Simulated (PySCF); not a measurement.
The same groups moved round the core (n-butane trifluoromethyl+silyl). All species are isolated molecules in the gas phase. One relaxed conformer stands for each flexible species; it need not be the lowest. Strings in code marks are SMILES.

The HOMO from two functionals at the same geometries (B3LYP-D3(BJ)/def2-SVP), both in PySCF: PBE-D3(BJ)/def2-TZVP and B3LYP-D3(BJ)/def2-TZVP. B3LYP has the VWN-RPA correlation part, as in Gaussian. 

```tsv
species	PBE-D3(BJ)/def2-TZVP (eV)	B3LYP-D3(BJ)/def2-TZVP (eV)
`C[C@@H](CC[SiH3])C(F)(F)F` (C–C–C–C torsion -64°, C–C–C–Si torsion -177°)	-7.50	-8.60
`C[C@@H]([SiH3])[C@H](C)C(F)(F)F` (Si–C–C–C torsion 66°)	-7.23	-8.31
`C[C@H]([C@@H](C)[SiH3])C(F)(F)F` (C–C–C–Si torsion 71°)	-7.23	-8.32
`C[C@@H]([SiH3])CCC(F)(F)F` (Si–C–C–C torsion -63°, C–C–C–C torsion -176°)	-7.18	-8.26
`FC(F)(F)[C@](CC)(C)[SiH3]` (C–C–C–Si torsion 56°)	-7.38	-8.48
`C(F)([C@H](C[SiH3])CC)(F)F` (C–C–C–C torsion 173°, C–C–C–Si torsion -63°)	-7.66	-8.82
`FC(F)(F)C[C@@H](CC)[SiH3]` (C–C–C–Si torsion -63°, Si–C–C–C torsion -64°)	-7.24	-8.32
`CCC[C@@H]([SiH3])C(F)(F)F` (C–C–C–C torsion 176°, C–C–C–Si torsion 59°)	-7.64	-8.79
`FC(F)(F)CCCC[SiH3]`	-7.44	-8.52
```

Over these rows, drawn at random from the members with no instability flagged (it was tested for open shells, ions and some series alone), PBE minus B3LYP-D3(BJ): mean +1.10 eV, from +1.08 eV to +1.17 eV.
